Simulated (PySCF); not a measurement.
Isomers of C6H7FO2, one GFN2-xTB conformer each. Single-point energies are computed at PBE0/pcSseg-1 (PySCF, gas phase, no added dispersion term), electronic only.

```
              SMILES  GFN2-xTB relative energy (kJ/mol)
C=C/C(C(=O)O)=C(/C)F                               38.4
  O=C1CC=CO[C@@H]1CF                               19.1
  C=C/C(=C/C(=O)F)OC                               69.0
       FCOC1=CCC=CO1                               24.9
     COC1=C(F)CCC1=O                                0.0
```

Conformers: `[CH2:1]=[CH:2]/[C:3]([C:4](=[O:5])[OH:6])=[C:7](/[CH3:8])[F:9]` with C1–C2–C3–C4 0°, C2–C3–C4–O5 -40°, C3–C4–O6–H -178°; `[O:1]=[C:2]1[CH2:3][CH:4]=[CH:5][O:6][C@@H:7]1[CH2:8][F:9]` with O6–C7–C8–F9 93°, O1–C2–C3–C4 -151°, C2–C3–C4–C5 -6°, C4–C5–O6–C7 -14°, C5–O6–C7–C8 165°; `[CH2:1]=[CH:2]/[C:3](=[CH:4]/[C:5](=[O:6])[F:7])[O:8][CH3:9]` with C1–C2–C3–C4 176°, C3–C4–C5–O6 -19°, C2–C3–O8–C9 166°; `[F:1][CH2:2][O:3][C:4]1=[CH:5][CH2:6][CH:7]=[CH:8][O:9]1` with F1–C2–O3–C4 180°, C2–O3–C4–C5 180°; `[CH3:1][O:2][C:3]1=[C:4]([F:5])[CH2:6][CH2:7][C:8]1=[O:9]` with C1–O2–C3–C4 0°.

**Question.** What does PBE0/pcSseg-1 give for the same structures?

**Answer.** 
| SMILES | PBE0/pcSseg-1 E (Eh) | PBE0/pcSseg-1 (kJ/mol) | GFN2-xTB (kJ/mol) | point group |
| --- | --- | --- | --- | --- |
| C=C/C(C(=O)O)=C(/C)F | -482.54297 | 0.0 | 38.4 | C1 |
| COC1=C(F)CCC1=O | -482.52922 | 36.1 | 0.0 | Cs |
| C=C/C(=C/C(=O)F)OC | -482.52323 | 51.8 | 69.0 | C1 |
| O=C1CC=CO[C@@H]1CF | -482.52164 | 56.0 | 19.1 | C1 |
| FCOC1=CCC=CO1 | -482.50200 | 107.6 | 24.9 | Cs |

GFN2-xTB puts COC1=C(F)CCC1=O lowest instead; measured from each level's own lowest isomer, the values differ by up to 82.7 kJ/mol (FCOC1=CCC=CO1: 24.9 against 107.6). As drawn, the lowest has a C=O bond, an O–H bond and a C(=O)–O unit, which the highest lacks. Neighbours about 10 kJ/mol apart or less (C=C/C(=C/C(=O)F)OC and O=C1CC=CO[C@@H]1CF) can change places with a better method, another conformer or zero-point energy.

**Question.** Which frontier levels, dipoles and rotational constants go with these structures?

**Answer.** 
```csv
SMILES,"HOMO (eV, PBE0/pcSseg-1)",LUMO (eV),dipole (D),"A, B, C (MHz)"
C=C/C(C(=O)O)=C(/C)F,-6.80,-1.21,2.39,"2037, 1522, 928.1"
COC1=C(F)CCC1=O,-6.94,-1.07,3.46,"2221, 1647, 962.7"
C=C/C(=C/C(=O)F)OC,-7.37,-2.14,3.91,"2938, 1025, 787.6"
O=C1CC=CO[C@@H]1CF,-6.90,-1.16,2.78,"2645, 1340, 953.1"
FCOC1=CCC=CO1,-6.10,0.09,2.92,"4816, 919.1, 779.4"
```

**Question.** As an exercise, what shares would exp(−E/RT) give at 2000 K from these electronic energies alone (no entropy, no degeneracies)?

**Answer.** RT = 16.629 kJ/mol: C=C/C(C(=O)O)=C(/C)F 83.7 %, COC1=C(F)CCC1=O 9.6 %, C=C/C(=C/C(=O)F)OC 3.7 %, O=C1CC=CO[C@@H]1CF 2.9 %, FCOC1=CCC=CO1 0.1 %.

Run times: 5 timed runs behind this (PBE0/pcSseg-1 NMR shielding; inputs of 16 atoms) took 25 to 54 s of wall time each (median 26 s), on one thread of various Arm Neoverse processors. The hosts were shared, so the times are rough.
